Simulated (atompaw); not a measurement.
**Pseudopotential generation for Cr (Z = 24): PAW (atompaw), PBEsol, scalar-relativistic.**

atompaw 4.2.0.5 was run on this input:

```
Cr 24
GGA-PBESOL scalarrelativistic loggrid 1500 logderivrange -5 5 251
4 4 3 0 0 0
4 0 0.5
4 1 0.5
3 2 5
0 0 0
c
c
c
v
c
v
v
v
2
2.75 2.25 1.80 2.00
y
0.05
n
n
y
0.05
n
bloechl sinc
3 0 troulliermartins
PWSCFOUT
UPFDX 0.0125d0 UPFXMIN -7.d0 UPFZMESH 24.d0
END
```

Command:

```bash
atompaw < Cr.input > Cr.log
```

Output (summary file):

```
[... start of the log left out ...]
   Valence                  :     -195.50072165549207

 PAW parameters:
       lmax =            2
         rc =    2.7682190456087170
        irc =         1092
   rc_shape =    2.2525581670206214
    rc_vloc =    1.8029614097214004
    rc_core =    2.0069711706933631
   Vloc: Norm-conserving Troullier-Martins with l= 3;e=   0.0000E+00
   Projector type: Bloechl + Gram-Schmidt ortho.
   Sinc^2 compensation charge shape zeroed at   2.2526E+00

 Number of basis functions     6
 No.   n  nodes  l      Energy         Cp coeff         Occ
  1    4    3    0   -0.3318602E+00 -0.1018504E+02  0.5000000E+00
  2  999    4    0    0.5000000E-01 -0.2678534E+01  0.0000000E+00
  3    3    1    1   -0.3386202E+01  0.1459474E+01  0.6000000E+01
  4    4    2    1   -0.1005962E+00  0.1695997E+01  0.5000000E+00
  5    3    0    2   -0.2671861E+00  0.2813335E+01  0.5000000E+01
  6  999    1    2    0.5000000E-01  0.3561883E+01  0.0000000E+00

 Eigenvalues of overlap operator (in the basis of projectors):
    1       -6.96070629E-03
    2        8.41489846E-02
    3        1.07285672E+00
    4        1.92409528E+00
    5        7.18444095E+00
    6        1.64627349E+01

The overlap operator has at least one negative eigenvalue!
It might be not positive definite...
Program is stopping.
This probably means that your projectors are too similar
or that your PAW basis is incomplete.
Advice: try to change your input parameters (f.i. : reference energies).
```

The run stopped because the overlap operator built from these waves and projectors is not positive definite.

The run took about 5.5 s on one core of a shared server CPU.
